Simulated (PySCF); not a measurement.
PySCF input for VF₄, SMILES [F][V+]([F])([F])[F], charge +1, multiplicity 1, PBE0/def2-TZVP. Geometry: PBE0-D3(BJ)/def2-SVP. The multiplicity is an assumed one; other spin states were not compared. The isomer is the one that the SMILES or the coordinates give; other isomers of the formula were not compared.

```python
import numpy as np
from pyscf import gto, scf, dft, lo
from pyscf.data import radii
from pyscf.prop.polarizability import rks as pol

mol = gto.M(
    atom='''
    V     0.00000000    0.00000000    0.00000000
    F    -0.94211655    0.94211655   -0.94211655
    F     0.94211655    0.94211655    0.94211655
    F     0.94211655   -0.94211655   -0.94211655
    F    -0.94211655   -0.94211655    0.94211655
    ''',
    basis='def2-TZVP',
    charge=1,
    spin=0,
    symmetry=True,
    max_memory=1600,
    verbose=4,
)
mf = dft.RKS(mol, xc='pbe0').density_fit(auxbasis='def2-universal-jkfit')
mf.grids.level = 3
mf.conv_tol = 1e-10
mf.max_cycle = 100
mf.kernel()
mf.analyze()

# [left out here: the lines that compute and print the populations, bond orders and multipoles]
```

It prints:

```
PySCF version 2.14.0

[INPUT] verbose = 4
[INPUT] num. atoms = 5
[INPUT] num. electrons = 58
[INPUT] charge = 1
[INPUT] spin (= nelec alpha-beta = 2S) = 0
[INPUT] symmetry True subgroup None
[INPUT] Mole.unit = angstrom
[INPUT] Symbol           X                Y                Z      unit          X                Y                Z       unit  Magmom
[INPUT]  1 V      0.000000000000   0.000000000000   0.000000000000 AA    0.000000000000   0.000000000000   0.000000000000 Bohr   0.0
[INPUT]  2 F     -0.942116550000   0.942116550000  -0.942116550000 AA   -1.780342256920   1.780342256920  -1.780342256920 Bohr   0.0
[INPUT]  3 F      0.942116550000   0.942116550000   0.942116550000 AA    1.780342256920   1.780342256920   1.780342256920 Bohr   0.0
[INPUT]  4 F      0.942116550000  -0.942116550000  -0.942116550000 AA    1.780342256920  -1.780342256920  -1.780342256920 Bohr   0.0
[INPUT]  5 F     -0.942116550000  -0.942116550000   0.942116550000 AA   -1.780342256920  -1.780342256920   1.780342256920 Bohr   0.0

nuclear repulsion = 365.026987474636
point group symmetry = Td, use subgroup D2
symmetry origin: [0. 0. 0.]
symmetry axis x: [ 1.00000000e+00  9.61481343e-17 -2.88444403e-16]
symmetry axis y: [-9.61481343e-17  1.00000000e+00  9.61481343e-17]
symmetry axis z: [ 2.88444403e-16 -9.61481343e-17  1.00000000e+00]
num. orbitals of irrep A = 46
num. orbitals of irrep B1 = 41
num. orbitals of irrep B2 = 41
num. orbitals of irrep B3 = 41
number of shells = 59
number of NR pGTOs = 276
number of NR cGTOs = 169
basis = def2-TZVP
ecp = {}


******** <class 'pyscf.df.df_jk.DFSymAdaptedRKS'> ********
method = DFSymAdaptedRKS
initial guess = minao
damping factor = 0
level_shift factor = 0
DIIS = <class 'pyscf.scf.diis.CDIIS'>
diis_start_cycle = 1
diis_space = 8
diis_damp = 0
SCF conv_tol = 1e-10
SCF conv_tol_grad = None
SCF max_cycles = 100
direct_scf = False
XC library pyscf.dft.libxc version 7.1.2
[...]
MO #89 (B3 #21), energy= 2.00039478596098 occ= 0
MO #90 (B1 #22), energy= 2.22009710129935 occ= 0
MO #91 (B2 #22), energy= 2.22009710129932 occ= 0
MO #92 (B3 #22), energy= 2.22009710129931 occ= 0
MO #93 (A #27), energy= 2.3470494985202 occ= 0
MO #94 (A #28), energy= 2.34704949852026 occ= 0
MO #95 (B1 #23), energy= 2.40480823664537 occ= 0
MO #96 (B2 #23), energy= 2.40480823664538 occ= 0
MO #97 (B3 #23), energy= 2.40480823664537 occ= 0
MO #98 (B1 #24), energy= 2.56238116423255 occ= 0
MO #99 (B2 #24), energy= 2.56238116423257 occ= 0
MO #100 (B3 #24), energy= 2.56238116423257 occ= 0
MO #101 (A #29), energy= 2.58261790295403 occ= 0
MO #102 (B1 #25), energy= 3.00073105366756 occ= 0
MO #103 (B2 #25), energy= 3.00073105366751 occ= 0
MO #104 (B3 #25), energy= 3.00073105366754 occ= 0
MO #105 (B1 #26), energy= 3.0424404452619 occ= 0
MO #106 (B2 #26), energy= 3.0424404452619 occ= 0
MO #107 (B3 #26), energy= 3.04244044526191 occ= 0
MO #108 (A #30), energy= 3.07711241609142 occ= 0
MO #109 (A #31), energy= 3.07711241609147 occ= 0
MO #110 (A #32), energy= 3.48575915462586 occ= 0
MO #111 (B1 #27), energy= 3.57753974795554 occ= 0
MO #112 (B2 #27), energy= 3.57753974795547 occ= 0
MO #113 (B3 #27), energy= 3.57753974795533 occ= 0
MO #114 (A #33), energy= 4.06423662441129 occ= 0
MO #115 (B1 #28), energy= 4.23648688975135 occ= 0
MO #116 (B2 #28), energy= 4.2364868897514 occ= 0
MO #117 (B3 #28), energy= 4.23648688975139 occ= 0
MO #118 (B1 #29), energy= 6.52147380043557 occ= 0
MO #119 (B2 #29), energy= 6.52147380043561 occ= 0
MO #120 (B3 #29), energy= 6.5214738004356 occ= 0
MO #121 (A #34), energy= 6.53085004921129 occ= 0
MO #122 (A #35), energy= 6.53085004921133 occ= 0
MO #123 (A #36), energy= 6.54977304491962 occ= 0
MO #124 (B1 #30), energy= 6.5498082278629 occ= 0
MO #125 (B2 #30), energy= 6.54980822786291 occ= 0
MO #126 (B3 #30), energy= 6.5498082278629 occ= 0
MO #127 (B1 #31), energy= 6.54997457113082 occ= 0
MO #128 (B2 #31), energy= 6.54997457113081 occ= 0
MO #129 (B3 #31), energy= 6.54997457113081 occ= 0
MO #130 (A #37), energy= 6.55225587684674 occ= 0
MO #131 (B1 #32), energy= 6.55402609769838 occ= 0
MO #132 (B2 #32), energy= 6.5540260976984 occ= 0
MO #133 (B3 #32), energy= 6.55402609769845 occ= 0
MO #134 (B1 #33), energy= 6.57751857631293 occ= 0
MO #135 (B2 #33), energy= 6.5775185763129 occ= 0
MO #136 (B3 #33), energy= 6.57751857631286 occ= 0
MO #137 (A #38), energy= 6.6450799161998 occ= 0
MO #138 (A #39), energy= 6.6450799161999 occ= 0
MO #139 (B1 #34), energy= 6.66675555916331 occ= 0
MO #140 (B2 #34), energy= 6.6667555591633 occ= 0
MO #141 (B3 #34), energy= 6.6667555591633 occ= 0
MO #142 (B1 #35), energy= 6.85402911608428 occ= 0
MO #143 (B2 #35), energy= 6.8540291160843 occ= 0
MO #144 (B3 #35), energy= 6.85402911608429 occ= 0
MO #145 (A #40), energy= 6.87523661620892 occ= 0
MO #146 (B1 #36), energy= 7.93672972576696 occ= 0
MO #147 (B2 #36), energy= 7.93672972576697 occ= 0
MO #148 (B3 #36), energy= 7.93672972576697 occ= 0
MO #149 (A #41), energy= 7.94521425616357 occ= 0
MO #150 (A #42), energy= 7.94521425616367 occ= 0
MO #151 (B1 #37), energy= 8.02876311982761 occ= 0
MO #152 (B2 #37), energy= 8.02876311982761 occ= 0
MO #153 (B3 #37), energy= 8.02876311982759 occ= 0
MO #154 (B1 #38), energy= 8.08633148991711 occ= 0
MO #155 (B2 #38), energy= 8.0863314899171 occ= 0
MO #156 (B3 #38), energy= 8.0863314899171 occ= 0
MO #157 (B1 #39), energy= 8.17263446613294 occ= 0
MO #158 (B2 #39), energy= 8.17263446613293 occ= 0
MO #159 (B3 #39), energy= 8.17263446613292 occ= 0
MO #160 (A #43), energy= 8.34956474856371 occ= 0
MO #161 (A #44), energy= 8.34956474856373 occ= 0
MO #162 (A #45), energy= 8.51567327088181 occ= 0
MO #163 (B1 #40), energy= 8.7004289897148 occ= 0
MO #164 (B2 #40), energy= 8.70042898971482 occ= 0
MO #165 (B3 #40), energy= 8.7004289897148 occ= 0
MO #166 (A #46), energy= 56.6961812752379 occ= 0
MO #167 (B1 #41), energy= 56.7808721880031 occ= 0
MO #168 (B2 #41), energy= 56.780872188003 occ= 0
MO #169 (B3 #41), energy= 56.7808721880032 occ= 0
 ** Mulliken pop on meta-lowdin orthogonal AOs  **
 ** Mulliken pop  **
pop of  0 V 1s            2.00000
pop of  0 V 2s            1.99986
pop of  0 V 3s            1.99955
pop of  0 V 4s            0.19903
pop of  0 V 5s            0.00129
pop of  0 V 6s            0.00188
pop of  0 V 2px           1.99997
pop of  0 V 2py           1.99997
pop of  0 V 2pz           1.99997
pop of  0 V 3px           1.99786
pop of  0 V 3py           1.99786
pop of  0 V 3pz           1.99786
pop of  0 V 4px           0.00373
pop of  0 V 4py           0.00373
pop of  0 V 4pz           0.00373
pop of  0 V 5px           0.00399
pop of  0 V 5py           0.00399
pop of  0 V 5pz           0.00399
pop of  0 V 3dxy          0.62526
pop of  0 V 3dyz          0.62526
pop of  0 V 3dz^2         0.52163
pop of  0 V 3dxz          0.62526
pop of  0 V 3dx2-y2       0.52163
pop of  0 V 4dxy          0.00731
pop of  0 V 4dyz          0.00731
pop of  0 V 4dz^2         0.00143
pop of  0 V 4dxz          0.00731
pop of  0 V 4dx2-y2       0.00143
pop of  0 V 5dxy          0.00099
pop of  0 V 5dyz          0.00099
pop of  0 V 5dz^2         0.00164
pop of  0 V 5dxz          0.00099
pop of  0 V 5dx2-y2       0.00164
pop of  0 V 6dxy          0.00057
pop of  0 V 6dyz          0.00057
pop of  0 V 6dz^2         0.00020
pop of  0 V 6dxz          0.00057
pop of  0 V 6dx2-y2       0.00020
pop of  0 V 4f-3          0.00155
pop of  0 V 4f-2          0.00157
pop of  0 V 4f-1          0.00175
pop of  0 V 4f+0          0.00125
pop of  0 V 4f+1          0.00175
pop of  0 V 4f+2          0.00205
pop of  0 V 4f+3          0.00155
pop of  1 F 1s            1.99997
pop of  1 F 2s            1.91454
pop of  1 F 3s            0.00242
pop of  1 F 4s            0.00020
pop of  1 F 5s            0.00002
pop of  1 F 2px           1.75775
pop of  1 F 2py           1.75775
pop of  1 F 2pz           1.75775
pop of  1 F 3px           0.00163
pop of  1 F 3py           0.00163
pop of  1 F 3pz           0.00163
pop of  1 F 4px           0.00031
pop of  1 F 4py           0.00031
pop of  1 F 4pz           0.00031
pop of  1 F 3dxy          0.00145
pop of  1 F 3dyz          0.00145
pop of  1 F 3dz^2         0.00151
pop of  1 F 3dxz          0.00145
pop of  1 F 3dx2-y2       0.00151
pop of  1 F 4dxy          0.00015
pop of  1 F 4dyz          0.00015
pop of  1 F 4dz^2         0.00017
pop of  1 F 4dxz          0.00015
pop of  1 F 4dx2-y2       0.00017
pop of  1 F 4f-3          0.00002
pop of  1 F 4f-2          0.00004
pop of  1 F 4f-1          0.00002
pop of  1 F 4f+0          0.00002
pop of  1 F 4f+1          0.00002
pop of  1 F 4f+2          0.00003
pop of  1 F 4f+3          0.00002
pop of  2 F 1s            1.99997
pop of  2 F 2s            1.91454
pop of  2 F 3s            0.00242
pop of  2 F 4s            0.00020
pop of  2 F 5s            0.00002
pop of  2 F 2px           1.75775
pop of  2 F 2py           1.75775
pop of  2 F 2pz           1.75775
pop of  2 F 3px           0.00163
pop of  2 F 3py           0.00163
pop of  2 F 3pz           0.00163
pop of  2 F 4px           0.00031
pop of  2 F 4py           0.00031
pop of  2 F 4pz           0.00031
pop of  2 F 3dxy          0.00145
pop of  2 F 3dyz          0.00145
pop of  2 F 3dz^2         0.00151
pop of  2 F 3dxz          0.00145
pop of  2 F 3dx2-y2       0.00151
pop of  2 F 4dxy          0.00015
pop of  2 F 4dyz          0.00015
pop of  2 F 4dz^2         0.00017
pop of  2 F 4dxz          0.00015
pop of  2 F 4dx2-y2       0.00017
pop of  2 F 4f-3          0.00002
pop of  2 F 4f-2          0.00004
pop of  2 F 4f-1          0.00002
pop of  2 F 4f+0          0.00002
pop of  2 F 4f+1          0.00002
pop of  2 F 4f+2          0.00003
pop of  2 F 4f+3          0.00002
pop of  3 F 1s            1.99997
pop of  3 F 2s            1.91454
pop of  3 F 3s            0.00242
pop of  3 F 4s            0.00020
pop of  3 F 5s            0.00002
pop of  3 F 2px           1.75775
pop of  3 F 2py           1.75775
pop of  3 F 2pz           1.75775
pop of  3 F 3px           0.00163
pop of  3 F 3py           0.00163
pop of  3 F 3pz           0.00163
pop of  3 F 4px           0.00031
pop of  3 F 4py           0.00031
pop of  3 F 4pz           0.00031
pop of  3 F 3dxy          0.00145
pop of  3 F 3dyz          0.00145
pop of  3 F 3dz^2         0.00151
pop of  3 F 3dxz          0.00145
pop of  3 F 3dx2-y2       0.00151
pop of  3 F 4dxy          0.00015
pop of  3 F 4dyz          0.00015
pop of  3 F 4dz^2         0.00017
pop of  3 F 4dxz          0.00015
pop of  3 F 4dx2-y2       0.00017
pop of  3 F 4f-3          0.00002
pop of  3 F 4f-2          0.00004
pop of  3 F 4f-1          0.00002
pop of  3 F 4f+0          0.00002
pop of  3 F 4f+1          0.00002
pop of  3 F 4f+2          0.00003
pop of  3 F 4f+3          0.00002
pop of  4 F 1s            1.99997
pop of  4 F 2s            1.91454
pop of  4 F 3s            0.00242
pop of  4 F 4s            0.00020
pop of  4 F 5s            0.00002
pop of  4 F 2px           1.75775
pop of  4 F 2py           1.75775
pop of  4 F 2pz           1.75775
pop of  4 F 3px           0.00163
pop of  4 F 3py           0.00163
pop of  4 F 3pz           0.00163
pop of  4 F 4px           0.00031
pop of  4 F 4py           0.00031
pop of  4 F 4pz           0.00031
pop of  4 F 3dxy          0.00145
pop of  4 F 3dyz          0.00145
pop of  4 F 3dz^2         0.00151
pop of  4 F 3dxz          0.00145
pop of  4 F 3dx2-y2       0.00151
pop of  4 F 4dxy          0.00015
pop of  4 F 4dyz          0.00015
pop of  4 F 4dz^2         0.00017
pop of  4 F 4dxz          0.00015
pop of  4 F 4dx2-y2       0.00017
pop of  4 F 4f-3          0.00002
pop of  4 F 4f-2          0.00004
pop of  4 F 4f-1          0.00002
pop of  4 F 4f+0          0.00002
pop of  4 F 4f+1          0.00002
pop of  4 F 4f+2          0.00003
pop of  4 F 4f+3          0.00002
 [note: PySCF takes these on meta-Lowdin orbitals]
 ** Mulliken atomic charges  **
charge of    0V =      1.81808
charge of    1F =     -0.20452
charge of    2F =     -0.20452
charge of    3F =     -0.20452
charge of    4F =     -0.20452

WARN: System has nonzero charge 1; the dipole moment is origin-dependent.
Location of origin: [0. 0. 0.]

Dipole moment(X, Y, Z, Debye): -0.00000, -0.00000,  0.00000
Mulliken charges [ 1.8557 -0.2139 -0.2139 -0.2139 -0.2139] spin [0. 0. 0. 0. 0.]
lowdin charges [0.8411 0.0397 0.0397 0.0397 0.0397] spin [0. 0. 0. 0. 0.]
meta_lowdin charges [ 1.8181 -0.2045 -0.2045 -0.2045 -0.2045] spin [0. 0. 0. 0. 0.]
IAO charges [ 1.8763 -0.2191 -0.2191 -0.2191 -0.2191] spin [0. 0. 0. 0. 0.]
bond order V1-F2: Mayer 1.169, Wiberg (Lowdin) 1.756
bond order V1-F3: Mayer 1.169, Wiberg (Lowdin) 1.756
bond order V1-F4: Mayer 1.169, Wiberg (Lowdin) 1.756
bond order V1-F5: Mayer 1.169, Wiberg (Lowdin) 1.756
dipole / D [-0. -0. -0.] traceless quadrupole (Buckingham) / D A [[ 0.  0. -0.]
 [ 0. -0.  0.]
 [-0.  0.  0.]]
ESP charges [ 1.1972 -0.0493 -0.0493 -0.0493 -0.0493]
Isotropic polarizability 28.3687903642
Polarizability anisotropy 5.04785482432e-13
```

The calculation finished and met its thresholds.
